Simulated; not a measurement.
Input:

Input:
```yaml
crystal:
  periodic: [false, false, false]
  atoms:
    - {symbol: Ge, position_ang: [-0.00000000, -0.00000000, -1.55357291]}
    - {symbol: Te, position_ang: [0.00000000, 0.00000000, 0.95604486]}
basis:
  gaussian:
    orbitals: def2-TZVPD
hamiltonian:
  xc: {name: B2GP-PLYP}
total_charge: 1
magnetization: {spin_polarized: true, initial_magnetization: 1}
correlation: {electrons: outside_noble_gas}
```

Q: Predict the final energy.

A: -2343.82362 Eh (B2GP-PLYP/def2-TZVPD). The basis has 113 functions.
